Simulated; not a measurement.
Input (PBE/def2-TZVP):

Input:
```yaml
crystal:
  periodic: [false, false, false]
  atoms:
    - {symbol: Si, position_ang: [-0.01747651, 0.01787335, 0.74815160]}
    - {symbol: Cl, position_ang: [1.14481131, 1.35055980, -0.31392892]}
    - {symbol: Cl, position_ang: [-1.13041889, -1.36527904, -0.30219592]}
basis:
  gaussian:
    orbitals: def2-TZVP
hamiltonian:
  xc: {name: PBE}
magnetization: {spin_polarized: true, initial_magnetization: 2}
relax: {f_tol: 0.003, max_steps: 100}
```

Output:

```
Functional definition: PBE
integrals: 0.04 GiB planned
764 factors; their error is unknown
mean field: 0.33 GiB planned
mean field evaluation 1: about -32908.7228 eV, gradient 1.1e1 eV
mean field evaluation 2: about -32908.6373 eV, gradient 1.3e1 eV
mean field evaluation 4: about -32909.3945 eV, gradient 5.4e-1 eV
mean field evaluation 8: about -32909.3900 eV, gradient 6.7e-2 eV
mean field evaluation 16: about -32909.3900 eV, gradient 1.9e-5 eV
mean field -32909.38998391 eV, -1209.3977751229 hartree, gradient 1.9e-5 eV, S^2 2.002827; 0 other end points of the search recorded, 0 dependent functions left out
the calculation of the forces begins
reference -32909.39001779 eV, -1209.3977763679 hartree; 25, 23 occupied and 86, 88 virtual orbitals, 764 factors
relax step   1: F+E_penalty+E_count = -32909.38998391 eV  Δ(F+E_penalty+E_count) = +0.000e0 eV  max|allowed force component| = 2.803e-2 eV/Å  Δτ_max = 0.0000 Å  (27 SCF iters, accepted)
these checks for a lower state are left out or cut short: starts, cluster_reference, orbital_swaps, neighbouring_geometries, increment
integrals: 0.04 GiB planned
764 factors; their error is unknown
mean field: 0.33 GiB planned
mean field -32909.39021621 eV, -1209.3977836598 hartree, gradient 4.9e-5 eV, S^2 2.002842; 0 other end points of the search recorded, 0 dependent functions left out
the calculation of the forces begins
reference -32909.39025012 eV, -1209.3977849059 hartree; 25, 23 occupied and 86, 88 virtual orbitals, 764 factors
relax step   2: F+E_penalty+E_count = -32909.39021621 eV  Δ(F+E_penalty+E_count) = -2.323e-4 eV  max|allowed force component| = 2.365e-3 eV/Å  Δτ_max = 0.0073 Å  (28 SCF iters, accepted)
integrals: 0.04 GiB planned
764 factors; their error is unknown
mean field: 0.33 GiB planned
mean field evaluation 32: about -32909.3902 eV, gradient 8.7e-2 eV
mean field -32909.39021621 eV, -1209.3977836598 hartree, gradient 4.9e-5 eV, S^2 2.002842; 1 other end points of the search recorded, 0 dependent functions left out
the calculation of the forces begins
reference -32909.39025012 eV, -1209.3977849059 hartree; 25, 23 occupied and 86, 88 virtual orbitals, 764 factors
Total energy: -32909.39025012 eV, -1209.3977849059 hartree
Atom 0 at    -0.017351     0.017745     0.742786 Å, force    -0.000053     0.000054     0.002275 eV/Å
Atom 1 at     1.149128     1.355851    -0.311269 Å, force     0.001985     0.002311    -0.001148 eV/Å
Atom 2 at    -1.134861    -1.370442    -0.299490 Å, force    -0.001932    -0.002365    -0.001128 eV/Å
Dipole moment:    -0.002891     0.002957     0.123760 e Å
```

This is an excited triplet: at this geometry the singlet lies 2.12 eV lower at RI-MP2/CBS(aug-cc-pV(T+d)Z,aug-cc-pV(Q+d)Z)+[CCSD(T)-MP2]/aug-cc-pV(T+d)Z.
